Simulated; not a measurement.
Computed with an electronic-structure code on PBE0-D4/def2-TZVP structures; ΔE is electronic, products minus reactants. CCSD(T)/CBS is the MP2 limit (def2-TZVPP, def2-QZVPP) plus CCSD(T) − MP2 in def2-TZVPP, frozen cores. DFT in def2-TZVPP. HSE06 is defined as in plane-wave codes. For Se outer-core shells are correlated without core-valence functions, which leaves a few kJ/mol of doubt a bond. Scalar relativity is left out up to krypton. One conformer a species, not always the lowest.

Reaction (substitution at a C–Si bond): `C[SiH](S)S` + `[SiH3][SeH]` → `C[Se][SiH3]` + `S[SiH2]S`

(1) Is it downhill or uphill in electronic energy at CCSD(T)/CBS, and by how much? (Best estimate.)

(2) What do these levels give: PBE-D4, revPBE-D4, BHLYP-D4, CAM-B3LYP-D4, HSE06, SCS-MP2/def2-QZVPP? (Estimate.)

Largest T1 diagnostic among the species: 0.011.

Answers

(1) The calculation gave: Uphill: ΔE = +60.2 kJ/mol.

(2) Computed: PBE-D4 59.3, revPBE-D4 57.1, BHLYP-D4 60.7, CAM-B3LYP-D4 62.3, HSE06 60.4, SCS-MP2/def2-QZVPP 57.0 kJ/mol.

At CCSD(T), def2-SVP lies +3.6 kJ/mol from the extrapolated value and def2-TZVPP −1.3 kJ/mol. Leaving LDA and LC-ωPBE aside and taking each functional with its dispersion term where it has one, the values, not all of them listed here, spread over 8.1 kJ/mol, from BLYP-D4 to r2SCAN0-D4. LDA lies +8.0 kJ/mol from PBE without D4.

Wall-clock times of runs on species here (6 to 10 atoms): revPBE-D4/def2-TZVPP single point (4 runs), 0.9 to 4.4 s each; PBE0-D4/def2-TZVP vibrational analysis (4 runs), 33 s to 4 min each. They ran on 2 threads of Arm Neoverse V1 (where recorded). Some hosts were shared, so the times are rough. The program was a development build.
